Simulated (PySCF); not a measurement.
Compound: C₅H₅F₃O₂.
Numbering: `[CH2:1]=[C:2]([C:3](=[O:4])[O:5][CH2:6][F:7])[CH:8]([F:9])[F:10]` (hydrogens: H11, H12 on C1; H13, H14 on C6; H15 on C8)

The closed-shell SCF was solved with PySCF and density fitting under several settings on one GFN2-xTB geometry (grid level 2 and gas phase unless stated).

```
      settings  basis functions  SCF cycles     E (Eh)  HOMO (eV)  LUMO (eV)  dipole (D)
 PBE0/pcSseg-1              195          15  -642.7770      -8.91      -2.12        2.29
PBE0/def2-SVPD              255          15  -642.3933      -9.00      -2.24        2.31
```

Task: Estimate the rows for these settings: (1) wB97X-D/pcseg-1; (2) PBE0/def2-SVP, fitting basis def2-qzvpp-jkfit.

Result: 
```
                                     settings  basis functions  SCF cycles     E (Eh)  HOMO (eV)  LUMO (eV)  dipole (D)
                              wB97X-D/pcseg-1              165          14  -643.1708     -10.86      -0.34        2.36
PBE0/def2-SVP, fitting basis def2-qzvpp-jkfit              165          11  -642.3472      -8.77      -1.99        2.18
```

Task: Over all rows, what range does the HOMO–LUMO gap span?

Result: From 6.76 eV (PBE0/def2-SVPD) to 10.52 eV (wB97X-D/pcseg-1). The functional of the narrowest has 25 % exact exchange, that of the widest range-separated exact exchange.

Task: And the dipole moment?

Result: From 2.18 D (PBE0/def2-SVP, fitting basis def2-qzvpp-jkfit) to 2.36 D (wB97X-D/pcseg-1); the largest is 1.08 times the smallest, and the median is 2.30 D.

Task: Compare two rows with the functional PBE0: PBE0/def2-SVP, fitting basis def2-qzvpp-jkfit and PBE0/pcSseg-1. Which energy is lower, and by how much?

Result: PBE0/pcSseg-1 (195 functions) lies 0.4298 Eh or 270 kcal/mol below PBE0/def2-SVP, fitting basis def2-qzvpp-jkfit (165 functions).

Whole jobs, the steps after the SCF included, on Arm Neoverse V1, one thread, no GPU (shared host):

```tsv
settings	work after the SCF	wall time	peak memory
PBE0/pcSseg-1	shieldings, charges and field gradients, density and orbital grids written	35 s	0.84 GiB
PBE0/def2-SVPD	6 singlets by full TDDFT, 2 Tamm–Dancoff triplets, polarisability, density and orbital grids written	60 s	1.0 GiB
wB97X-D/pcseg-1	spin–spin couplings from 8 perturbed nuclei, spin–dipole term for 3 of them	48 s	0.94 GiB
PBE0/def2-SVP, fitting basis def2-qzvpp-jkfit	shieldings, charges and field gradients	22 s	0.76 GiB
```

wB97X-D ran without the empirical dispersion term, which would shift the total energy alone. Cycle counts include a coarse-grid stage where the run had one.

Conformer computed: `[CH2:1]=[C:2]([C:3](=[O:4])[O:5][CH2:6][F:7])[CH:8]([F:9])[F:10]`: C1–C2–C3–O4 -163°, C2–C3–O5–C6 -175°, C3–O5–C6–F7 95°, C1–C2–C8–F9 25°.

One conformer stands for the species.
